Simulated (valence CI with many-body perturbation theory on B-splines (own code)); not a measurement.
# Mc⁸⁴⁺: what the settings do

Calculated by valence CI with perturbative core correlation (CI+MBPT): three valence electrons over a frozen Dirac-Fock core [Ar] 3d10, radial functions for each j: 6 s, 6 p, 5 d, 3 f, 1 g, with the one-electron correlation potential Σ1 (screened to all orders), the two-electron term Σ2, the three-electron term Σ3, Breit, model QED; selected single and double excitations, second order for the rest, scaled by the run's own slope (own B-spline code, finite nucleus).

The last digits are not significant, and no measured levels were compared; by estimate large intervals hold to a few tenths of a per cent, small ones and those within an open d or f shell to about a per cent. The start configuration was taken from a lighter ion of the sequence.

The reference run has the lowest level (4s^2 4p1/2) J=1/2 and an ionisation energy of 8428.31 eV. Its largest variational space holds 2718 state functions.

Levels are named by their leading jj configuration (3d3/2^4 stands for four electrons in 3d with j = 3/2), which in mixed levels can hold well under half, so a name can repeat and another be missing. Letters in brackets count levels of one name in rising energy.

Changed runs:
A. natural orbitals for correlation on → off; QED terms on → off
B. logarithmic knot step 0.27 → 0.4; QED terms on → off
C. three-electron term on → off; scale of Σ1 1 → 0.9
D. Davidson tolerance 2e-05 → 0.03 (bad on purpose)

Excitation energies of the reference run in cm⁻¹, and shifts in cm⁻¹:

```
                     Level  Reference        A        B      C     D
        (4s 4p1/2^2) J=1/2    1757330   +52843   +52190   +166  -0.1
        (4s^2 4p3/2) J=3/2    9138470     -122     +672   -878  -0.1
(4s 4p1/2 4p3/2) J=3/2 [a]   10670400   +51900   +52451   -870  -0.1
    (4s 4p1/2 4p3/2) J=5/2   10806800   +52076   +52468   -797  -0.1
(4s 4p1/2 4p3/2) J=3/2 [b]   10967500   +51021   +51212   -620  -0.1
    (4s 4p1/2 4p3/2) J=1/2   10993400   +52374   +52469   -694  -0.1
        (4s^2 4d3/2) J=3/2   11727300   +20918   +21386   -458  -0.1
     (4p1/2^2 4p3/2) J=3/2   12720600  +102909  +102610   -496  -0.1
(4s 4p1/2 4d3/2) J=3/2 [a]   13126800   +71832   +72422   -458  -0.1
    (4s 4p1/2 4d3/2) J=5/2   13263200   +71489   +71830   -348  -0.1
        (4s^2 4d5/2) J=5/2   13289300   +16393   +17121   -733  -0.1
    (4s 4p1/2 4d3/2) J=1/2   13457700   +71839   +71826   -237  -0.1
    Ionisation energy (eV)    8428.31    +1.94    +2.19  -0.22     0
```

Timing: 4 timed runs behind this needed 12 to 15 s of wall time each, on one thread of Intel Xeon 6975P-C (Granite Rapids). The hosts were shared, so the times are rough.
